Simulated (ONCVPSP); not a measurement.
## Th: variants of one ONCV potential

Base potential:

ONCVPSP 4.0.1 input, shortened (lines: element, Z, core and valence counts, functional; n l f; lmax; l rc ep ncon nbas qcut; lloc lpopt rc5 dvloc0; l nproj debl; icmod fcfact rcfact), PBE, scalar-relativistic:

```
  Th 90.00   13    4        4      upf
    1    0    2.00
    2    0    2.00
    2    1    6.00
    3    0    2.00
    3    1    6.00
    3    2   10.00
    4    0    2.00
    4    1    6.00
    4    2   10.00
    4    3   14.00
    5    0    2.00
    5    1    6.00
    5    2   10.00
    6    0    2.00
    6    1    6.00
    6    2    2.00
    7    0    1.00
    3
    0    2.70    0.00    5    9    5.00
    1    3.10    0.00    4    7    3.70
    2    3.65    0.00    4    9    4.30
    3    4.00    0.21    3    8    2.80
    4    5    2.70    3.00
    0    2    2.40
    1    2    0.30
    2    2    2.70
    3    2    2.50
    3    5.00    1.25
```

In the p channel the program set the typed energies aside and used -1.078, 0.050 Ha. In the f channel the program set the typed energies aside and used -0.360, 2.140 Ha.

All-electron outer shells of the reference configuration (PBE, scalar-relativistic, ld1.x):

```json
{"shell": "6s", "level (eV)": "-51.90", "outermost node (bohr)": "0.81", "outermost maximum (bohr)": "1.42"}
{"shell": "6p", "level (eV)": "-29.33", "outermost node (bohr)": "0.93", "outermost maximum (bohr)": "1.67"}
{"shell": "7s", "level (eV)": "-9.46", "outermost node (bohr)": "1.81", "outermost maximum (bohr)": "3.40"}
{"shell": "6d", "level (eV)": "-8.65", "outermost node (bohr)": "1.12", "outermost maximum (bohr)": "2.37"}
```

Cutoffs, loose and tight: the cutoffs (Ha) at which the residual kinetic energy of the hardest occupied pseudo-wave falls to 1 and 0.1 mHa per electron. They do not see the model core or the augmentation charge, which bear on the density cutoff. Test errors are all-electron minus pseudo excitation energies from the reference, over the configurations 6s2 6p6 6d2 7s2; 6s2 6p6 6d2 7s0; 6s2 6p6 6d1 7s0; 6s2 6p6 6d1 7s2. A dash means not determined; rows that change the core or the reference have their own tests.

For the base: The cutoffs count occupied waves only; projector 2 of the f channel, the hardest unoccupied one, needs 23 Ha at the loose tolerance.

| change | outcome | cutoff, loose | cutoff, tight | bound ghosts | GHOST(+) flags above zero | largest test error (meV) |
| --- | --- | --- | --- | --- | --- | --- |
| base | generated, projector energies reset by the program | 8.9 Ha | 11 Ha | none | none | -6.9 |
| p: qcut 2.6 | generated, projector energies reset by the program | 8.9 Ha | 14 Ha | none | none | -8.6 |
| p: qcut 3.1 | generated, projector energies reset by the program | 8.9 Ha | 11 Ha | none | none | -7.4 |
| p: qcut 3.3 | generated, projector energies reset by the program | 8.9 Ha | 11 Ha | none | none | -7.1 |
| p: qcut 4.1 | generated, projector energies reset by the program | 8.9 Ha | 11 Ha | none | none | -6.8 |
| p: qcut 4.4 | generated, projector energies reset by the program | 8.9 Ha | 11 Ha | none | none | -6.9 |
| p: qcut 4.7 | generated, projector energies reset by the program | 8.9 Ha | 11 Ha | none | none | -6.9 |
| p: qcut 5.1 | generated, projector energies reset by the program | 8.9 Ha | 11 Ha | none | none | -7.0 |
| p: qcut 5.5 | generated, projector energies reset by the program | 8.9 Ha | 11 Ha | none | none | -7.2 |

Q: What comes out with this change to the base: p: qcut 2.1?

A: outcome: generated, projector energies reset by the program; cutoff, loose: 13 Ha; cutoff, tight: 16 Ha; bound ghosts: none; GHOST(+) flags above zero: none; largest test error (meV): -15.

Reading the sweep of the qcut of the p channel (base included, trends over the rows without a ghost): The loose cutoff falls from 13 Ha at 2.1 to 8.9 Ha at 5.5 1/bohr. The median size of the test errors (rows with all tests solved) is not monotonic: lowest 2.9 meV at 3.7 1/bohr, highest 8.8 meV at 2.1 1/bohr.

Cost: 9 timed runs behind this needed 6.3 to 6.4 s of wall time each (median 6.4 s), on one thread (processor not recorded).
